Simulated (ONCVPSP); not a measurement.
Cr: ONCV pseudisation with PBE, scalar-relativistic reference atom.

The input file (ONCVPSP 4.0.1):

```
# ATOM AND REFERENCE CONFIGURATION
# atsym  z   nc   nv     iexc    psfile
  Cr 24.00    5    1        4      upf
#
#   n    l    f
    1    0    2.00
    2    0    2.00
    2    1    6.00
    3    0    2.00
    3    1    6.00
    3    2    6.00
#
# PSEUDOPOTENTIAL AND OPTIMIZATION
# lmax
    2
#
#   l,   rc,      ep,       ncon, nbas, qcut
    0    1.55    0.24    4    6    4.70
    1    1.80    0.16    4    7    5.50
    2    1.75    0.00    4    9    9.00
#
# LOCAL POTENTIAL
# lloc, lpopt,  rc(5),   dvloc0
    4    5    1.10    6.00
#
# VANDERBILT-KLEINMAN-BYLANDER PROJECTORs
# l, nproj, debl
    0    2    1.60
    1    2    1.10
    2    2    2.00
#
# MODEL CORE CHARGE
# icmod, fcfact, rcfact
    3    4.75    1.05
#
# LOG DERIVATIVE ANALYSIS
# epsh1, epsh2, depsh
   -2.00    5.00    0.02
#
# OUTPUT GRID
# rlmax, drl
    6.00    0.01
#
# TEST CONFIGURATIONS
# ncnf
    4
# nvcnf
#   n    l    f
    2
    3    2    5.00
    4    0    1.00
#
    1
    3    2    5.00
#
    1
    3    2    4.00
#
    2
    3    2    5.50
    4    0    0.50
#
```

Command:

```bash
oncvpsp.x < Cr.dat > Cr.out
```

Resulting log (shortened: citation, most of the input echo, consistency checks and plot data are left out):

```
ONCVPSP  (Optimized Norm-Conservinng Vanderbilt PSeudopotential)
scalar-relativistic version 4.0.1

test_data: must have ncon+3 <= nbas <= ncon+5, l=   0
 for nproj=2
ERROR: test_data found   1 ERROR; stopping
```

The run stopped because the input breaks a rule of the program on the basis size: nbas must lie between ncon + 3 and ncon + 5.

The run took about 0.01 s on one core of a shared server CPU.
